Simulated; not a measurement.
Program: an electronic-structure code.

input.yaml

```yaml
crystal:
  periodic: [false, false, false]
  atoms:
    - { symbol: Si, position_ang: [-0.633633, 1.177162, -0.849212] }
    - { symbol: C, position_ang: [0.466344, -0.349036, -0.337591] }
    - { symbol: Sb, position_ang: [1.146508, -0.959554, 1.590049] }
    - { symbol: H, position_ang: [-1.786847, 0.478401, -1.445807] }
    - { symbol: H, position_ang: [0.177459, 1.929202, -1.818716] }
    - { symbol: H, position_ang: [-0.953863, 1.920545, 0.37543] }
    - { symbol: H, position_ang: [0.906865, -0.898901, -1.172498] }
    - { symbol: H, position_ang: [0.99921, -2.610565, 1.290595] }
    - { symbol: H, position_ang: [-0.483633, 1.277162, -0.849212] }
total_charge: 1
basis:
  gaussian: { orbitals: def2-SVP }
hamiltonian:
  xc: hf
neb:
  order_check: false
  images: 9
  f_tol: 0.05
  max_iterations: 8
  final_atoms:
    - { symbol: Si, position_ang: [-0.66124655, 1.1581025, -0.84968039] }
    - { symbol: C, position_ang: [0.10893731, -0.56339709, -0.35966354] }
    - { symbol: Sb, position_ang: [0.16822051, -1.54133482, 1.53574865] }
    - { symbol: H, position_ang: [-1.61834248, 0.86531091, -1.92703658] }
    - { symbol: H, position_ang: [0.55374272, 1.861854, -1.30093913] }
    - { symbol: H, position_ang: [-1.26735504, 1.73004201, 0.35865664] }
    - { symbol: H, position_ang: [0.44861132, -1.1731459, -1.20024891] }
    - { symbol: H, position_ang: [0.55508672, -0.15597697, 2.41146865] }
    - { symbol: H, position_ang: [1.7123645, -2.18145464, 1.3317046] }
  initial_path: idpp
```

Run as:

```bash
$ dft run input.yaml --threads 1 --pin off --max-ram 2048MiB --backend cpu --events-out ev --progress --plain --runs-dir out
```

Problem. Is this a sound run?

Solution. The last atom was typed 0.18 Å from the first. The program accepted the input, but its numbers aren't properties of this system. The calculation hadn't finished when its time ran out.

```
WARN: NEB end point (image 0): max|allowed force component| = 3.671e3 eV/Å (the criterion of neb.relax_end_points is 1.000e-2). That is over neb.f_tol: it is no minimum, so the barrier can be far off. Relax it first
NEB end point (image 10): max|allowed force component| = 4.825e-3 eV/Å (the criterion of neb.relax_end_points is 1.000e-2)
NEB iter   1: max|band force component| = 1.507e2 eV/Å  barrier→ = 0.0000 eV  barrier← = 452.5392 eV  Δτ_max = 0.2000 Å  (886 SCF iters)
NEB iter   2: max|band force component| = 3.858e1 eV/Å  barrier→ = 0.0000 eV  barrier← = 452.5392 eV  Δτ_max = 0.2000 Å  (348 SCF iters)
NEB iter   3: max|band force component| = 1.527e1 eV/Å  barrier→ = 0.0000 eV  barrier← = 452.5392 eV  Δτ_max = 0.2000 Å  (331 SCF iters)
NEB iter   4: max|band force component| = 4.636e0 eV/Å  barrier→ = 0.0000 eV  barrier← = 452.5392 eV  Δτ_max = 0.2000 Å  (329 SCF iters)
Error: SIGTERM received: run cancelled behind 825 evaluations of the mean field
```

Timing: the run behind this (9 atoms in its input) was stopped at its time limit after 91 s of wall time on one thread of Arm Neoverse V1, with a peak memory of 0.2 GiB. The host was shared, so the time is rough. The program was a development build.
